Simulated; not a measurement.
Ta II, 72 electrons, occupied as [Xe] 4f14 5d3 6s1 (the NIST ground configuration). All-electron calculation, scalar-relativistic Kohn-Sham, MS2 meta-GGA, spin-polarised, spherical densities, finite nucleus; open shells are filled with parallel spins first (spin-orbit coupling, left out, can overturn this in heavy ions); meta-GGA in the generalised Kohn-Sham scheme; Fermi nuclear charge, rms radius 5.3507 fm. Program: a radial shooting solver on a logarithmic mesh with Libxc functionals.

Unscreened Slater integrals over Kohn-Sham orbitals (cm^-1). They are taken over the spin-up orbitals. Empty in this configuration: 6p.

F0(5d,5d): 95485
F2(5d,5d): 48283
F4(5d,5d): 31337
F0(5d,6s): 74918
G2(5d,6s): 23829
F0(5d,4f): 125650
F2(5d,4f): 26789
F4(5d,4f): 12327
G1(5d,4f): 10940
G3(5d,4f): 9051.9
G5(5d,4f): 6933.7
F0(5d,5p): 114230
F2(5d,5p): 52447
G1(5d,5p): 60261
G3(5d,5p): 36801
F0(5d,6p): 61085
F2(5d,6p): 22194
G1(5d,6p): 14065
G3(5d,6p): 10448
F0(6s,6s): 65866
F0(6s,4f): 86204
G3(6s,4f): 2741.1
F0(6s,5p): 81563
G1(6s,5p): 6655.6
F0(6s,6p): 56463
G1(6s,6p): 34048
F0(4f,4f): 317100
F2(4f,4f): 151500
F4(4f,4f): 95222
F6(4f,4f): 68555
F0(4f,5p): 185640
F2(4f,5p): 59595
G2(4f,5p): 27820
G4(4f,5p): 21979
F0(4f,6p): 67363
F2(4f,6p): 6856.7
G2(4f,6p): 1771.5
G4(4f,6p): 1590.0
F0(5p,5p): 152020
F2(5p,5p): 81788
F0(5p,6p): 64609
F2(5p,6p): 14127
G0(5p,6p): 2705.8
G2(5p,6p): 3611.8
F0(6p,6p): 50686
F2(6p,6p): 27426

Derived for the open shells (J is the average intra-shell exchange parameter used in DFT+U). 5d: Racah B = F2/49 - 5 F4/441 = 630.1 cm^-1, C = 35 F4/441 = 2487 cm^-1, C/B = 3.95, F4/F2 = 0.649, J = (F2 + F4)/14 = 5687 cm^-1.

Run time: the run behind this needed 0.36 s of wall time on one thread (processor not recorded).
